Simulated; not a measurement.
# What each rung costs, and what it gives

Saddle point of C₂H₈BFO, singlet (C₂H₆BF ([CH3][B]([CH3])[F]) + H₂O → C₂H₇BO ([CH3][B]([CH3])[OH]) + HF; bonds formed: B1–O6, F2–H5; bonds broken: B1–F2, H5–O6), PBE0-D4/def2-TZVP structure:

```xyz
13
angstrom
B 0.0252 0.0319 -0.1419
F -0.8745 0.8877 -1.3320
C 1.1157 1.0258 0.3918
C -1.0032 -0.7009 0.7984
H -0.2711 0.0589 -1.8019
O 0.5040 -0.7913 -1.3358
H 1.6959 1.4832 -0.4135
H 1.8187 0.4944 1.0421
H 0.6697 1.8257 0.9881
H -1.5146 0.0093 1.4521
H -0.4824 -1.4094 1.4516
H -1.7736 -1.2553 0.2524
H 0.0901 -1.6601 -1.3514
```

Barriers are electronic and count from the start structure reached by relaxing down the imaginary mode.

Program: an electronic-structure code. Basis: as named in each row. Cores are frozen in the correlated methods. B3LYP uses VWN-RPA correlation. Extrapolation: Hartree–Fock as exp(−7.88 √X), correlation as X^−2.97.

Times are rough, for one single point on 8 threads of a shared host (Oxide Virtual Turin-like).

The estimate by CCSD(T) at an estimated basis limit (MP2 extrapolated from triple and quadruple zeta, plus CCSD(T) − MP2 in triple zeta) is 0.908 eV.

```csv
method,basis,time (s),barrier (eV),method less estimate
HF,STO-3G,under 1,1.084,0.177
PBE-D4,STO-3G,under 1,-0.112,-1.020
SPW92,def2-SVP,under 1,0.395,-0.512
B3LYP-D4,6-31G,under 1,0.812,-0.096
PBE-D4,def2-SVP,under 1,0.610,-0.298
PBE0-D4,def2-SVP,under 1,0.747,-0.161
SPW92,def2-TZVPP,under 1,0.483,-0.424
PBE-D4,def2-TZVPP,1,0.686,-0.222
BLYP-D4,def2-TZVPP,1,0.795,-0.113
BHLYP-D4,def2-TZVPP,1,1.012,0.105
B3LYP-D4,def2-TZVPP,1,0.872,-0.035
wB97M-V,def2-SVP,1,0.803,-0.105
r2SCAN-D4,def2-TZVPP,1,0.792,-0.116
PBE0-D4,def2-TZVPP,1,0.802,-0.105
CAM-B3LYP-D4,def2-TZVPP,2,0.857,-0.051
r2SCAN0-D4,def2-TZVPP,2,0.866,-0.041
B2PLYP,def2-TZVPP,2,0.884,-0.024
PBE-QIDH,def2-TZVPP,2,0.865,-0.043
RPA on PBE,def2-TZVPP,2,0.871,-0.037
B97M-V,def2-TZVPP,2,0.950,0.042
wB97X-V,def2-TZVPP,3,0.866,-0.042
wB97M-V,def2-TZVPP,3,0.867,-0.040
CCSD(T),def2-SVP,3,0.914,0.006
MP2,def2-QZVPP,10,0.852,-0.055
CCSD(T),def2-TZVPP,55,0.898,-0.010
```

All methods are single points on the PBE0-D4 structures; a negative value means that the method puts the saddle structure below the start.

T1 diagnostic: at most 0.012.

The step is the kind of ligand exchange by which a precursor binds to a hydroxyl group, or is hydrolysed, in atomic layer deposition of oxides.

Labels in which every atom is bracketed show which atoms are joined, not bond orders.
